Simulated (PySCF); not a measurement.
**Electron correlation in Rn³⁺ (radon, charge +3)**

[Xe] 4f14 5d10 6s2 6p3, high-spin 4S determinant. Computed with PySCF 2.14 in x2c-TZVPPall (11s7p6d3f, 83 functions), with scalar relativity by spin-free X2C-1e. Frozen: [Xe] 4f14 5d10; 5 electrons correlated.

```tsv
level	correlation energy (mhartree)
CCSD	-63.02
(T)	-1.20
CCSD(T)	-64.22
```

Diagnostics: T1 = 0.0019, D1 = 0.0042, largest double amplitude 0.040.

Spin-orbit coupling is strong in this species (close to jj coupling), so the high-spin LS determinant is a model state, not a physical level.

Cost of the coupled-cluster step: roughly 0.9 core-seconds, for 5 correlated electrons.

Spin-orbit coupling is strong in this species, so the high-spin LS determinant is a model state.
